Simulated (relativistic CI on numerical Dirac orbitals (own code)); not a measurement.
What each ingredient does to the levels of Mt LXXXIV

Base calculation: Dirac-Coulomb-Breit CI, orbitals from a KLI potential per configuration, model QED (radiative potential, 1s self-energy scaled to tabulated hydrogen-like ionisation energies), unscaled Slater integrals.

Configuration list (outside the closed core [Ne]): 3s2.3p6.3d8, 3s2.3p5.3d9, 3s2.3p4.3d10, 3s.3p6.3d9, 3p6.3d10, 3s.3p5.3d10, 3s2.3p6.3d7.4s, 3s2.3p6.3d7.4p, 3s2.3p6.3d7.4d, 3s2.3p4.3d9.4s, 3s2.3p5.3d8.4s, 3s2.3p6.3d7.4f, 3s2.3p4.3d9.4p, 3s2.3p6.3d6.4s2, 3s2.3p5.3d8.4p, 3s2.3p4.3d9.4d, 3s2.3p6.3d6.4s.4p, 3s.3p5.3d9.4s, 3s2.3p5.3d8.4d, 3s2.3p6.3d6.4s.4d, 3s2.3p6.3d7.5s, 3s2.3p6.3d6.4p2, 3s2.3p5.3d7.4s2, 3s2.3p5.3d8.4f, 3s.3p5.3d9.4p, 3s2.3p6.3d7.5p, 3s.3p6.3d8.4s, 3s2.3p6.3d6.4p.4d, 3s2.3p5.3d7.4s.4p, 3s2.3p6.3d7.5d, 3s.3p5.3d9.4d, 3s2.3p6.3d7.5f, 3s2.3p6.3d7.5g, 3s.3p6.3d8.4p, 3p6.3d9.4s, 3s2.3p4.3d8.4s2. Levels of other configurations are missing.

Variants: (1) Breit term removed; (2) QED terms removed. Shifts of the energy above 3s2.3p6.3d8 3F_4, in eV, for the lowest level and the first level of each name with at least 55 % of one term (blank where a level changes its place among those of its configuration and J or its character, or is not in the variant):

| Level | Base | Δ(1) | Δ(2) |
| --- | --- | --- | --- |
| 3s2.3p6.3d8 3F_4 | 0.00 | 0.00 | 0.00 |
| 3s2.3p6.3d8 1S_0 | 52.50 | -6.09 | +0.01 |
| 3s2.3p6.3d8 3F_3 | 420.45 | +5.52 | -0.85 |
| 3s2.3p6.3d8 1G_4 | 442.34 | +8.27 | -0.85 |
| 3s2.3p6.3d8 3P_1 | 447.32 | +1.97 | -0.85 |
| 3s2.3p6.3d8 3F_2 | 852.75 | +11.68 | -1.70 |
| 3s2.3p6.3d8 3P_0 | 894.70 | +7.96 | -1.69 |
| 3s2.3p5.3d9 3F°_4 | 1037.97 | +9.39 | +4.32 |
| 3s2.3p5.3d9 3D°_3 | 1081.41 | +8.81 | +4.32 |
| 3s2.3p5.3d9 1P°_1 | 1100.54 | +6.24 | +4.34 |
| 3s2.3p5.3d9 3P°_0 | 1497.59 | +12.15 | +3.48 |
| 3s2.3p4.3d10 3P_2 | 2129.00 | +16.85 | +8.34 |
| 3s2.3p4.3d10 1S_0 | 2164.18 | +14.53 | +8.33 |
| 3s2.3p5.3d9 3F°_2 | 3820.40 | +38.90 | +4.25 |

At this charge energies of transitions that change n are usually good to better than 1 %, and those within a shell (Δn = 0) to a few per cent.

Ionisation energy from the two ground configurations alone: base 11872.9 eV; Breit term removed 11886.1 eV. The NIST ASD value (theoretical) is 11870 eV.

LS names give the leading component of a level, which can be under half, so a name can repeat, a term be missing and a line seem to break the LS rules.

Run times: 3 timed runs behind this took 7 to 10 s of wall time each, on one thread (processor not recorded).
